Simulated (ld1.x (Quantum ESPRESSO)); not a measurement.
# Scattering properties, TM potential for thorium (Th)

```json
{"Element": "thorium", "Generator": "ld1.x (Quantum ESPRESSO) 7.5", "Type": "norm-conserving Troullier–Martins (Kleinman–Bylander form)", "Functional": "PBE", "Relativity": "non-relativistic", "Frozen core": "[Xe] 4f14 5d10 6s2", "Valence charge": "10", "Reference configuration": "5f0 6p6 6d1 7s0 7p0 (charge +3)", "Partial waves": "6p (bound): rc 1.90 bohr; 6d (bound): rc 2.70 bohr; 5f (bound, empty): rc 1.70 bohr; 7s (bound, empty): rc 3.55 bohr", "Local potential": "the s channel", "Core correction": "a·sin(br)/r model core, default radius (core density twice the valence density)"}
```

The phase is arctan(r·u′/u) with u = r·R(r), unwrapped; energies in Ry, scanned from -5 to 5 Ry. A pole is an energy at which the radial function vanishes at the test radius. The pseudo phase is shifted by a multiple of π to meet the all-electron one at the reference energy, and phase errors are pseudo minus all-electron; the curves can meet again beyond the range given. Levels narrower than the energy grid can be missing from the lists of poles.

```json
{"channel": "s", "radius (bohr)": "3.83", "reference energy (Ry)": "-1.44", "poles, all-electron": "-4.21, -0.26, 4.69", "poles, pseudo": "-0.41, 1.86", "unbroken range about the reference energy with phases within 0.05 rad": "-4.1 to -0.1", "phase error 1 Ry above the reference energy (rad)": "-0.028"}
{"channel": "p", "radius (bohr)": "3.83", "reference energy (Ry)": "-3.24", "poles, all-electron": "-3.19, 0.46", "poles, pseudo": "-3.19, 1.75", "unbroken range about the reference energy with phases within 0.05 rad": "below -2.0", "phase error 1 Ry above the reference energy (rad)": "+0.028"}
{"channel": "d", "radius (bohr)": "3.83", "reference energy (Ry)": "-1.78", "poles, all-electron": "-1.56, 1.95", "poles, pseudo": "-1.55, 3.23", "unbroken range about the reference energy with phases within 0.05 rad": "below -0.8", "phase error 1 Ry above the reference energy (rad)": "+0.051"}
{"channel": "f", "radius (bohr)": "3.83", "reference energy (Ry)": "-2.36", "poles, all-electron": "-2.34, 0.51, 4.40", "poles, pseudo": "-2.34, 2.24", "unbroken range about the reference energy with phases within 0.05 rad": "below -1.5", "phase error 1 Ry above the reference energy (rad)": "+0.066"}
```

Phases in the s channel:

```json
{"E (Ry)": "-5.00", "all-electron": "1.417", "pseudo": "-1.720"}
{"E (Ry)": "-4.74", "all-electron": "1.407", "pseudo": "-1.727"}
{"E (Ry)": "-4.48", "all-electron": "1.388", "pseudo": "-1.735"}
{"E (Ry)": "-4.22", "all-electron": "-1.489", "pseudo": "-1.744"}
{"E (Ry)": "-3.96", "all-electron": "-1.733", "pseudo": "-1.755"}
{"E (Ry)": "-3.70", "all-electron": "-1.754", "pseudo": "-1.768"}
{"E (Ry)": "-3.44", "all-electron": "-1.773", "pseudo": "-1.784"}
{"E (Ry)": "-3.18", "all-electron": "-1.795", "pseudo": "-1.804"}
{"E (Ry)": "-2.92", "all-electron": "-1.823", "pseudo": "-1.832"}
{"E (Ry)": "-2.66", "all-electron": "-1.861", "pseudo": "-1.871"}
{"E (Ry)": "-2.40", "all-electron": "-1.920", "pseudo": "-1.931"}
{"E (Ry)": "-2.14", "all-electron": "-2.024", "pseudo": "-2.036"}
{"E (Ry)": "-1.88", "all-electron": "-2.253", "pseudo": "-2.266"}
{"E (Ry)": "-1.62", "all-electron": "-2.939", "pseudo": "-2.947"}
{"E (Ry)": "-1.36", "all-electron": "-4.002", "pseudo": "-4.003"}
{"E (Ry)": "-1.10", "all-electron": "-4.407", "pseudo": "-4.415"}
{"E (Ry)": "-0.84", "all-electron": "-4.564", "pseudo": "-4.578"}
{"E (Ry)": "-0.58", "all-electron": "-4.647", "pseudo": "-4.669"}
{"E (Ry)": "-0.32", "all-electron": "-4.701", "pseudo": "-4.735"}
{"E (Ry)": "-0.06", "all-electron": "-4.743", "pseudo": "-4.797"}
{"E (Ry)": "0.20", "all-electron": "-4.780", "pseudo": "-4.876"}
{"E (Ry)": "0.46", "all-electron": "-4.816", "pseudo": "-5.034"}
{"E (Ry)": "0.72", "all-electron": "-4.857", "pseudo": "-5.793"}
{"E (Ry)": "0.98", "all-electron": "-4.909", "pseudo": "-7.418"}
{"E (Ry)": "1.24", "all-electron": "-4.986", "pseudo": "-7.688"}
{"E (Ry)": "1.50", "all-electron": "-5.128", "pseudo": "-7.782"}
{"E (Ry)": "1.76", "all-electron": "-5.476", "pseudo": "-7.837"}
{"E (Ry)": "2.02", "all-electron": "-6.467", "pseudo": "-7.880"}
{"E (Ry)": "2.28", "all-electron": "-7.263", "pseudo": "-7.921"}
{"E (Ry)": "2.54", "all-electron": "-7.526", "pseudo": "-7.971"}
{"E (Ry)": "2.80", "all-electron": "-7.640", "pseudo": "-8.049"}
{"E (Ry)": "3.06", "all-electron": "-7.705", "pseudo": "-8.222"}
{"E (Ry)": "3.32", "all-electron": "-7.747", "pseudo": "-9.014"}
{"E (Ry)": "3.58", "all-electron": "-7.777", "pseudo": "-10.471"}
{"E (Ry)": "3.84", "all-electron": "-7.800", "pseudo": "-10.760"}
{"E (Ry)": "4.10", "all-electron": "-7.819", "pseudo": "-10.858"}
{"E (Ry)": "4.36", "all-electron": "-7.836", "pseudo": "-10.909"}
{"E (Ry)": "4.62", "all-electron": "-7.850", "pseudo": "-10.943"}
{"E (Ry)": "4.88", "all-electron": "-7.864", "pseudo": "-10.969"}
```

Run time: the calculation behind this took 4.7 s of wall time on one thread (processor not recorded).
